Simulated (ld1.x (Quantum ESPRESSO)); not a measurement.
plutonium (Pu), ultrasoft: configuration errors across variants

| Item | Value |
| --- | --- |
| Element | Pu (Z = 94) |
| Generator | ld1.x (Quantum ESPRESSO) 7.5 |
| Type | ultrasoft |
| Functional | PBEsol |
| Relativity | scalar-relativistic |
| Frozen core | [Xe] 4f14 5d10 |
| Valence charge | 16 |
| Reference configuration | 5f6 6s2 6p6 6d0 7s1.5 7p0 (charge +0.5) |
| Partial waves | 6s (bound): rcut 1.95, rcutus 2.20 bohr; 7s (bound): rcut 1.95, rcutus 2.20 bohr; 6p (bound): rcut 2.75, rcutus 3.15 bohr; 7p (bound, empty): rcut 2.75, rcutus 3.15 bohr; 6d (bound, empty): rcut 2.50, rcutus 3.45 bohr; 6d channel at 3.55 Ry: rcut 2.50, rcutus 3.45 bohr; 5f (bound): rcut 1.20, rcutus 1.30 bohr; 5f channel at 0.35 Ry: rcut 1.20, rcutus 1.30 bohr |
| Local potential | all-electron potential smoothed inside 2.70 bohr (lloc = -1) |
| Core correction | Bessel-smoothed model core inside 0.95 bohr |
| Augmentation charge | PSQ, inside the norm-conserving radii |

All-electron excitation energies from the reference (eV): (1) 5f6 6s2 6p6 6d0 7s2 7p0 -2.546; (2) 5f6 6s2 6p6 6d0 7s1 7p0 3.809; (3) 5f6 6s2 6p6 6d0 7s0 7p0 15.458; (4) 5f6 6s2 6p6 6d0.5 7s1.5 7p0 -1.267; (5) 5f5 6s2 6p6 6d1 7s1 7p0 6.239; (6) 5f6 6s2 6p6 6d1 7s0 7p0 5.982; (7) 5f6 6s2 6p6 6d0 7s1 7p1 0.497.

The overlap operator is not positive definite (basis up to 400 Ry) in “base”, “wave 6d channel at 3.55 Ry: rcut 2.50, rcutus 3.45 bohr becomes 6d channel at 0.18 Ry: rcut 2.50, rcutus 3.45 bohr”, “core correction Bessel-smoothed model core inside 1.20 bohr”, “waves 5f (bound): rcut 0.78, rcutus 0.82 bohr; 5f channel at 0.35 Ry: rcut 0.78, rcutus 0.82 bohr”. Such files are unfit for use, however small their errors in these radial tests.

3 further variants failed, have other tests or too few solved ones, and are left out.

Errors AE − PS in meV (a dash: test not solved or not reliable):

```csv
change,(1),(2),(3),(4),(5),(6),(7),bound ghosts
base,+2.6,-3.2,-14,-4.3,+504,-50,-24,not determined (overlap not positive)
"wave 6d channel at 3.55 Ry: rcut 2.50, rcutus 3.45 bohr becomes 6d channel at 0.18 Ry: rcut 2.50, rcutus 3.45 bohr",+2.6,-3.2,-14,-4.4,+516,-50,-24,not determined (overlap not positive)
core correction Bessel-smoothed model core inside 1.20 bohr,+2.6,-3.1,-14,-4.3,+511,-50,-24,not determined (overlap not positive)
"waves 5f (bound): rcut 0.78, rcutus 0.82 bohr; 5f channel at 0.35 Ry: rcut 0.78, rcutus 0.82 bohr",+2.5,-3.2,-15,-4.0,–,–,–,not determined (overlap not positive)
```

(1) Give the same row for: waves 6s (bound): rcut 1.95, rcutus 2.34 bohr; 7s (bound): rcut 1.95, rcutus 2.34 bohr.

Results:

(1) +0.1, -8.5, -133, +0.5, +571, -49, -4.7; bound ghosts: not determined (overlap not positive). Its overlap operator is not positive definite in a basis up to 400 Ry (lowest eigenvalue p -0.52), so the file is unfit for use: the generalised eigenproblem breaks down once the basis is large enough, and its test numbers describe a broken file.

Cost: 5 timed runs behind this needed 2.4 to 4.2 s of wall time each (median 2.9 s), on one thread (processor not recorded).
